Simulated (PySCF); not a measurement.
# Worked example: oscillator strength and radiative lifetime

Al2(mu-Me)2(OH)4 (C₂H₁₀Al₂O₄), SMILES [CH3][Al]([OH])[OH].[CH3][Al]([OH])[OH] (of the two monomers; the molecule is their bridged dimer), neutral, multiplicity 1.

Geometry: B3LYP-D3(BJ)/def2-SVP. The isomer is the one that the SMILES or the coordinates give; other isomers of the formula were not compared. Other conformers were not sampled.

TDA-B3LYP/def2-SVPD in PySCF 2.14.0 puts the first singlet state with f over 0.02 at 6.67 eV (vertical), with the transition dipole (0.020, -0.776, 0.000) in atomic units.

### Question
Find the oscillator strength, the wavelength and the radiative lifetime that this transition would have in vacuum if emission retraced absorption.

### Answer

|μ|² = 0.6026 au, so |μ| = 1.97 D. ΔE = 6.67/27.211 = 0.2451 hartree. f = (2/3) ΔE |μ|² = 0.098 (the program prints 0.098).
λ = 1239.84/6.67 = 186 nm; ν = 53797 cm⁻¹.
Einstein's coefficient A = 0.6670 ν² f s⁻¹ (ν in cm⁻¹) = 1.9e8 s⁻¹, so τ = 1/A = 5.3 ns. This state is S1. The figure is the radiative limit of this one transition; relaxation, internal conversion, crossing to triplets and a medium change what is measured.
